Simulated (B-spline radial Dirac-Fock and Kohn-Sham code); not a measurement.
## Levels of muonic ⁹⁰Zr

Nucleus: ⁹⁰Zr, uniformly charged sphere, rms radius 4.2694 fm (measured, Angeli and Marinova 2013).

The computed values come from an atomic code on a B-spline grid: the Dirac equation of a negative muon with reduced mass in the field of a spherical finite nucleus, with the Uehling potential to all orders; nuclear polarisation, deformation, hyperfine structure, self-energy, higher-order vacuum polarisation, relativistic recoil and electron screening are left out.

```
level  binding (keV)  point nucleus, no QED (keV)  vacuum polarisation (keV)  ⟨r⟩ (fm)
1s1/2           3663                         4596                     25.484      11.8
2s1/2           1025                         1155                      4.953      42.0
2p1/2           1154                         1155                      5.919      31.0
2p3/2           1133                         1130                      5.589      31.8
3s1/2          471.1                        510.6                      1.623      91.6
3p1/2          509.9                        510.6                      1.807      78.2
3p3/2          503.9                        503.1                      1.725      79.3
3d3/2          504.5                        503.1                      1.428      66.3
3d5/2          502.1                        500.7                      1.401      66.8
```

**Question.** By how much does the finite nuclear size lower the 1s binding energy?

**Answer.** By 957.8 keV, 20.84 % of the point-nucleus value (point value plus vacuum polarisation less the binding energy). The 1s orbit has ⟨r⟩ = 11.8 fm.
